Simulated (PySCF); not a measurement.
Compounds:

A. SMILES O=C(O)c1cncn1[SiH3]
B. `C1(CC)C[Si](F)(F)C1`
C. SMILES C=C(C)C(F)=C(F)F

Spectrum 1. 1H NMR (400 MHz, computed): δ 2.41 (m, 2H), 1.71 (m, 2H), 1.50 (m, 1H), 1.35 (m, 2H), 0.97 (t, 3H). 13C{1H} NMR (computed): δ 40.4 (CH2), 36.6 (CH2), 26.2 (CH), 15.4 (CH3).

Spectrum 2. 1H NMR (400 MHz, computed): δ 8.13 (m, 1H), 7.66 (m, 1H), 6.45 (br s, 1H), 5.14 (s, 3H). 13C{1H} NMR (computed): δ 170.4 (C), 150.7 (CH), 145.6 (CH), 129.1 (C).

Spectrum 3. 1H NMR (400 MHz, computed): δ 5.69 (m, 1H), 5.42 (m, 1H), 2.07 (s, 3H). 13C{1H} NMR (computed): δ 169.0 (C), 139.9 (C), 138.9 (C), 120.2 (CH2), 21.9 (CH3).

PySCF 2.14.0 with density-fitted response routines calculation with GFN2-xTB structure and shielding tensors at PBE0/pcSseg-1 (GIAO); equivalent nuclei averaged, one computed conformer, non-relativistic Hamiltonian, gas phase.

δ = σ(ref) − σ, references computed at the same level: 1H (σref 31.72), 13C (σref 186.93) against TMS. Splittings of carbon signals by F and P are missing where no couplings were computed. Where no couplings were computed, multiplicities follow the n + 1 count of equivalent neighbours, and m marks all less simple cases (inequivalent or close neighbours, rings, F or P nearby). Acid and N–H amide carbonyl carbons lie up to 10 ppm further downfield in solution (hydrogen bonding). Shifts are as computed. Against solution values, carbons near 30 ppm lie about +3 ppm off and those near 130 ppm about +5 ppm. Of 1309 compounds with measured shifts, 239 miss one by over three times the rms of a fit or turn the order of signals round; such compounds aren't used in these exercises. OH and NH positions are gas-phase values without hydrogen bonding to other molecules.

Q: Which spectrum belongs to which compound?

A: 1–B, 2–A, 3–C.

- Spectrum 1 (B): 4 13C signals; δC 36.6 is an sp3 CH2; δC 26.2 is an sp3 CH in a ring.
- Spectrum 2 (A): 4 13C signals; δC 170.4 is a carboxylic acid carbon; δC 145.6 is an aromatic CH next to a ring nitrogen.
- Spectrum 3 (C): 5 13C signals; δC 139.9 is a fully substituted alkene carbon; δC 138.9 is a fully substituted alkene carbon.

Time and hardware: 3 timed runs behind this (PBE0/pcSseg-1 NMR shielding; inputs of 13 to 18 atoms) took 9.7 to 34 s of wall time each, on one thread of various AMD EPYC and Arm Neoverse processors. The hosts were shared with other jobs, which can slow a run.
